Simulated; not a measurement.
Born–Oppenheimer molecular dynamics of CH5F3Si (10 atoms, charge 0, multiplicity 1). It starts at the highest image of a converged band. Of that band: Neighbouring images differ by up to 3.2 eV, so the band resolves the path poorly. A vibrational analysis at the climbing image gives one clearly imaginary mode, 1944i cm⁻¹: a first-order saddle point.

Level of theory: UKS LDA/STO-3G.

```
ensemble                      : NVE (velocity Verlet)
time step                     : 0.5 fs
steps asked                   : 200
starting velocities drawn for : 300 K
seed                          : 11657
```

Frames 0.5 fs apart, positions in Å, forces in eV/Å.

Velocities at 20.0 fs (Å/ps):

```
Si 0.60 -5.65 -15.60
C -13.06 7.64 10.77
F 10.01 7.58 -0.72
F -11.58 4.93 -5.67
F 0.22 -8.55 6.01
H 73.71 -17.41 118.99
H 103.22 -54.65 114.04
H -19.56 25.32 20.43
H 10.68 0.39 39.42
H -3.55 38.20 20.34
```

```xyz
10
Properties=species:S:1:pos:R:3:forces:R:3 time_fs=20.0 energy_less_start_eV=-3.448 T=3635
Si -0.690 0.512 0.415 0.54 -0.26 0.33
C 0.422 -0.491 -0.818 0.89 0.43 1.02
F -1.389 -0.386 1.683 1.23 1.20 -1.32
F -1.901 0.831 -0.570 -1.61 0.57 -0.57
F -0.142 2.059 0.851 -0.34 -1.98 -0.10
H 1.661 -0.498 2.102 0.71 -0.70 1.72
H 1.948 -0.773 2.783 -0.74 0.71 -1.75
H 1.390 -0.663 -0.324 0.15 -0.20 -0.10
H 0.028 -1.474 -1.093 -0.43 -0.16 0.31
H 0.660 0.004 -1.778 -0.40 0.39 0.47
10
Properties=species:S:1:pos:R:3:forces:R:3 time_fs=20.5 energy_less_start_eV=-3.473 T=3660
Si -0.690 0.509 0.407 0.30 -0.08 0.51
C 0.416 -0.488 -0.812 1.07 0.61 0.91
F -1.384 -0.382 1.683 1.21 1.18 -1.34
F -1.907 0.833 -0.573 -1.51 0.55 -0.51
F -0.142 2.054 0.854 -0.34 -2.01 -0.15
H 1.699 -0.508 2.163 0.81 -0.80 1.84
H 1.999 -0.799 2.838 -0.83 0.81 -1.87
H 1.380 -0.650 -0.314 0.24 -0.20 -0.07
H 0.033 -1.474 -1.073 -0.49 -0.25 0.15
H 0.658 0.024 -1.768 -0.46 0.18 0.53
10
Properties=species:S:1:pos:R:3:forces:R:3 time_fs=21.0 energy_less_start_eV=-3.512 T=3697
Si -0.690 0.506 0.400 0.04 0.12 0.70
C 0.410 -0.484 -0.807 1.24 0.73 0.81
F -1.379 -0.378 1.682 1.20 1.16 -1.36
F -1.913 0.836 -0.576 -1.40 0.52 -0.43
F -0.142 2.050 0.857 -0.35 -2.03 -0.19
H 1.738 -0.519 2.229 0.78 -0.79 1.68
H 2.048 -0.824 2.888 -0.81 0.79 -1.72
H 1.371 -0.638 -0.304 0.33 -0.19 -0.05
H 0.037 -1.474 -1.052 -0.52 -0.30 -0.01
H 0.655 0.044 -1.756 -0.51 -0.01 0.56
10
Properties=species:S:1:pos:R:3:forces:R:3 time_fs=21.5 energy_less_start_eV=-3.560 T=3742
Si -0.689 0.503 0.392 -0.23 0.33 0.89
C 0.404 -0.479 -0.801 1.39 0.76 0.73
F -1.374 -0.374 1.681 1.18 1.14 -1.38
F -1.919 0.839 -0.579 -1.29 0.48 -0.36
F -0.142 2.045 0.860 -0.35 -2.04 -0.23
H 1.780 -0.533 2.299 0.62 -0.63 1.27
H 2.094 -0.846 2.935 -0.64 0.64 -1.30
H 1.363 -0.627 -0.294 0.39 -0.19 -0.03
H 0.039 -1.476 -1.032 -0.53 -0.30 -0.14
H 0.650 0.064 -1.742 -0.54 -0.19 0.55
10
Properties=species:S:1:pos:R:3:forces:R:3 time_fs=22.0 energy_less_start_eV=-3.600 T=3780
Si -0.689 0.500 0.384 -0.51 0.55 1.10
C 0.398 -0.475 -0.795 1.52 0.69 0.68
F -1.368 -0.370 1.680 1.16 1.11 -1.39
F -1.926 0.841 -0.582 -1.16 0.45 -0.28
F -0.142 2.039 0.863 -0.35 -2.05 -0.28
H 1.823 -0.547 2.372 0.31 -0.33 0.61
H 2.140 -0.867 2.978 -0.33 0.33 -0.63
H 1.355 -0.616 -0.284 0.43 -0.17 -0.03
H 0.040 -1.478 -1.012 -0.51 -0.23 -0.26
H 0.644 0.083 -1.728 -0.55 -0.34 0.49
10
Properties=species:S:1:pos:R:3:forces:R:3 time_fs=22.5 energy_less_start_eV=-3.617 T=3796
Si -0.689 0.498 0.377 -0.81 0.78 1.31
C 0.393 -0.471 -0.789 1.64 0.52 0.65
F -1.363 -0.365 1.679 1.14 1.08 -1.40
F -1.933 0.844 -0.585 -1.03 0.41 -0.20
F -0.142 2.034 0.865 -0.35 -2.05 -0.32
H 1.867 -0.563 2.447 -0.13 0.12 -0.22
H 2.184 -0.888 3.020 0.11 -0.12 0.20
H 1.349 -0.605 -0.275 0.44 -0.16 -0.04
H 0.040 -1.480 -0.993 -0.47 -0.12 -0.35
H 0.637 0.102 -1.712 -0.54 -0.46 0.38
10
Properties=species:S:1:pos:R:3:forces:R:3 time_fs=23.0 energy_less_start_eV=-3.604 T=3784
Si -0.689 0.495 0.369 -1.12 1.01 1.53
C 0.388 -0.466 -0.782 1.76 0.27 0.65
F -1.357 -0.360 1.678 1.11 1.04 -1.41
F -1.939 0.847 -0.588 -0.90 0.37 -0.12
F -0.142 2.028 0.868 -0.35 -2.05 -0.36
H 1.910 -0.578 2.521 -0.62 0.64 -1.06
H 2.229 -0.908 3.062 0.61 -0.63 1.04
H 1.344 -0.595 -0.265 0.43 -0.15 -0.06
H 0.039 -1.483 -0.974 -0.41 0.04 -0.43
H 0.628 0.120 -1.695 -0.51 -0.54 0.23
10
Properties=species:S:1:pos:R:3:forces:R:3 time_fs=23.5 energy_less_start_eV=-3.576 T=3759
Si -0.688 0.492 0.362 -1.43 1.25 1.75
C 0.383 -0.462 -0.776 1.87 -0.04 0.67
F -1.351 -0.356 1.677 1.08 1.00 -1.40
F -1.946 0.850 -0.591 -0.76 0.32 -0.05
F -0.142 2.022 0.871 -0.35 -2.03 -0.40
H 1.952 -0.592 2.592 -1.02 1.06 -1.62
H 2.275 -0.930 3.107 1.01 -1.06 1.60
H 1.340 -0.585 -0.256 0.39 -0.13 -0.10
H 0.037 -1.486 -0.956 -0.33 0.22 -0.50
H 0.619 0.136 -1.678 -0.46 -0.59 0.04
10
Properties=species:S:1:pos:R:3:forces:R:3 time_fs=24.0 energy_less_start_eV=-3.559 T=3743
Si -0.688 0.490 0.355 -1.75 1.49 1.98
C 0.379 -0.457 -0.770 1.99 -0.39 0.71
F -1.345 -0.351 1.675 1.04 0.96 -1.39
F -1.953 0.853 -0.594 -0.62 0.27 0.03
F -0.142 2.016 0.874 -0.35 -2.01 -0.43
H 1.991 -0.604 2.660 -1.13 1.20 -1.69
H 2.324 -0.955 3.155 1.13 -1.19 1.68
H 1.337 -0.576 -0.247 0.34 -0.12 -0.14
H 0.034 -1.488 -0.940 -0.25 0.40 -0.56
H 0.608 0.151 -1.660 -0.39 -0.61 -0.17
10
Properties=species:S:1:pos:R:3:forces:R:3 time_fs=24.5 energy_less_start_eV=-3.563 T=3745
Si -0.689 0.488 0.348 -2.08 1.74 2.21
C 0.375 -0.453 -0.763 2.11 -0.74 0.74
F -1.338 -0.346 1.673 1.00 0.92 -1.38
F -1.960 0.856 -0.597 -0.48 0.23 0.11
F -0.143 2.010 0.876 -0.34 -1.98 -0.47
H 2.028 -0.612 2.723 -0.90 0.96 -1.25
H 2.375 -0.982 3.208 0.89 -0.95 1.24
H 1.334 -0.566 -0.238 0.28 -0.11 -0.19
H 0.030 -1.489 -0.925 -0.17 0.55 -0.61
H 0.596 0.164 -1.643 -0.31 -0.60 -0.39
10
Properties=species:S:1:pos:R:3:forces:R:3 time_fs=25.0 energy_less_start_eV=-3.566 T=3747
Si -0.689 0.485 0.341 -2.40 1.98 2.44
C 0.371 -0.448 -0.756 2.23 -1.08 0.75
F -1.332 -0.341 1.671 0.96 0.87 -1.35
F -1.967 0.858 -0.600 -0.34 0.18 0.18
F -0.143 2.003 0.879 -0.33 -1.95 -0.50
H 2.063 -0.618 2.784 -0.41 0.44 -0.53
H 2.428 -1.012 3.263 0.40 -0.43 0.52
H 1.332 -0.557 -0.230 0.22 -0.11 -0.24
H 0.026 -1.489 -0.911 -0.10 0.68 -0.66
H 0.584 0.176 -1.627 -0.23 -0.58 -0.61
10
Properties=species:S:1:pos:R:3:forces:R:3 time_fs=25.5 energy_less_start_eV=-3.547 T=3729
Si -0.689 0.483 0.335 -2.71 2.23 2.67
C 0.368 -0.444 -0.749 2.36 -1.36 0.73
F -1.326 -0.336 1.669 0.91 0.81 -1.32
F -1.974 0.861 -0.603 -0.20 0.13 0.25
F -0.143 1.996 0.882 -0.32 -1.90 -0.53
H 2.097 -0.623 2.843 0.16 -0.17 0.20
H 2.483 -1.043 3.320 -0.17 0.18 -0.21
H 1.331 -0.549 -0.222 0.16 -0.11 -0.29
H 0.022 -1.488 -0.899 -0.04 0.75 -0.69
H 0.571 0.187 -1.613 -0.15 -0.55 -0.80
```

Of the whole run (100 fs, mean temperature of the second half 3323 K): The conserved energy stayed within 0.33 meV per atom of its start (net change 0.037 meV per atom), so the integration is sound. The system heated up, since it started high on the potential surface and ran downhill. A run of 0.1 ps of so small a system gives no equilibrium averages. The orbitals stay closed-shell, which can raise the energy where a bond breaks towards radicals; this wasn't checked here. Limits of this set-up: minimal basis.

Run time: 2.7 min on 1 CPU thread of a shared host.
